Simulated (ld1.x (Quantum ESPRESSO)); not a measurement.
## What the settings do to the TM semilocal potential of americium

Base potential:

```
Element                 : americium
Generator               : ld1.x (Quantum ESPRESSO) 7.5
Type                    : norm-conserving Troullier–Martins (semilocal form)
Functional              : PBE
Relativity              : scalar-relativistic
Frozen core             : [Xe] 4f14 5d10
Valence charge          : 17
Reference configuration : 5f7 6s2 6p6 6d0 7s1 7p0 (charge +1)
Partial waves           : 6s (bound): rc 1.65 bohr; 6p (bound): rc 2.40 bohr; 5f (bound): rc 0.95 bohr; 6d (bound, empty): rc 3.85 bohr
Local potential         : the d channel
Core correction         : none
```

Occupied shells without a wave of their own: 7s. They enter only through the test configuration that unscreens the potential.

All-electron outer shells of the reference configuration (PBE, scalar-relativistic, ld1.x):

```json
{"shell": "5p", "level (eV)": "-239.00", "outermost node (bohr)": "0.39", "outermost maximum (bohr)": "0.67"}
{"shell": "5d", "level (eV)": "-117.42", "outermost node (bohr)": "0.41", "outermost maximum (bohr)": "0.75"}
{"shell": "6s", "level (eV)": "-57.16", "outermost node (bohr)": "0.73", "outermost maximum (bohr)": "1.26"}
{"shell": "6p", "level (eV)": "-29.20", "outermost node (bohr)": "0.83", "outermost maximum (bohr)": "1.52"}
{"shell": "7s", "level (eV)": "-9.03", "outermost node (bohr)": "1.65", "outermost maximum (bohr)": "3.27"}
{"shell": "5f", "level (eV)": "-8.81", "outermost node (bohr)": "0.41", "outermost maximum (bohr)": "0.96"}
{"shell": "6d", "level (eV)": "-6.73", "outermost node (bohr)": "1.01", "outermost maximum (bohr)": "2.33"}
{"shell": "7p", "level (eV)": "-5.08", "outermost node (bohr)": "2.11", "outermost maximum (bohr)": "4.46"}
```

Cutoffs, loose and tight: the cutoffs (Ry, on a coarse ladder) from which the occupation-weighted sum of valence levels, in a spherical-Bessel basis at the reference potential, stays within 10 and 1 mRy of its value at 400 Ry. They do not see the model core or the augmentation charge, which bear on the density cutoff. Test errors are all-electron minus pseudo excitation energies from the reference, over the configurations 5f7 6s2 6p6 6d0 7s2 7p0; 5f7 6s2 6p6 6d0 7s0 7p0; 5f6 6s2 6p6 6d0 7s0 7p0; 5f7 6s2 6p6 6d1 7s1 7p0; 5f7 6s2 6p6 6d1 7s0 7p0; 5f6 6s2 6p6 6d0 7s2 7p0; 5f7 6s2 6p6 6d0 7s0 7p1. A dash means not determined; rows that change the core or the reference have their own tests. The largest error is taken over the tests solved by every variant that gives reliable tests at all: 5f6 6s2 6p6 6d0 7s0 7p0; 5f6 6s2 6p6 6d0 7s2 7p0; 5f7 6s2 6p6 6d0 7s0 7p0; 5f7 6s2 6p6 6d1 7s0 7p0; 5f7 6s2 6p6 6d1 7s1 7p0.

Cutoffs are not given where the Bessel-basis levels miss the radial ones by over 6 mRy, ghosts where they miss by over 20 mRy; a channel whose overlap is not positive is not tested.

In the semilocal form every listed channel keeps its own potential, so the choice of the local channel does not act on these tests. It acts once the file is put into the separable form.

A semilocal file is local in each channel, so a ghost entry of none says nothing of the separable form that plane-wave codes build from it.

| change | outcome | cutoff, loose | cutoff, tight | bound ghosts | largest test error (meV) |
| --- | --- | --- | --- | --- | --- |
| base | generated, misses its reference levels by 0.15 eV | 200 Ry | 260 Ry | none | +309 |
| wave 6d (bound): rc 3.85 bohr becomes 6d (bound): rc 3.58 bohr | generated, misses its reference levels by 0.15 eV | 200 Ry | 260 Ry | none | +309 |
| functional LDA (PZ) | generated, misses its reference levels by 0.16 eV | 200 Ry | 260 Ry | none | +318 |
| wave 5f (bound): rc 0.95 bohr becomes 5f (bound): rc 0.90 bohr | generated, misses its reference levels by 0.15 eV | 230 Ry | 300 Ry | none | +311 |
| local potential the s channel | generated, misses its reference levels by 0.15 eV | 200 Ry | 260 Ry | none | +309 |
| all radii scaled by about 0.82 (s 1.34, p 1.96, d 3.14, f 0.78 bohr) | generated | over 300 Ry | over 300 Ry | none | +172 |
| core [Xe] 4f14 5d10 5f7, valence charge 10; reference 6s2 6p6 6d0 7s2 7p0; waves now 6s (bound): rc 2.50 bohr; 6p (bound): rc 1.95 bohr; 6d (bound): rc 4.20 bohr; core correction Bessel-smoothed model core inside 1.80 bohr | failed: run_pseudo: Errors in PS-KS equation | – | – | – | – |
| type PAW, which also changes the form from semilocal to separable; waves now 6s (bound): rc 1.65 bohr; 7s (bound): rc 1.65 bohr; 6p (bound): rcut 2.25, rcutus 2.40 bohr; 7p (bound): rcut 2.25, rcutus 2.40 bohr; 6d (bound): rcut 3.35, rcutus 3.85 bohr; 6d channel at 1.55 Ry: rcut 3.35, rcutus 3.85 bohr; 5f (bound): rcut 0.85, rcutus 0.95 bohr; 5f channel at 4.5 Ry: rcut 0.85, rcutus 0.95 bohr; local potential all-electron potential smoothed inside 1.15 bohr (lloc = -1); core correction a·sin(br)/r model core, default radius (ld1.x builds one for every PAW set, though the input has nlcc=.false.); augmentation PSQ, inside the norm-conserving radii | failed: compute_chi: n is too large | – | – | – | – |
| wave 6s (bound): rc 1.65 bohr becomes 6s (bound): rc 2.48 bohr | generated, misses its reference levels by 4.23 eV | – | – | not determined | -8799 |

Timing: 9 timed runs behind this (2 unconverged or failed) lasted 0.77 to 5.8 s of wall time each (median 4.1 s), on one thread (processor not recorded).
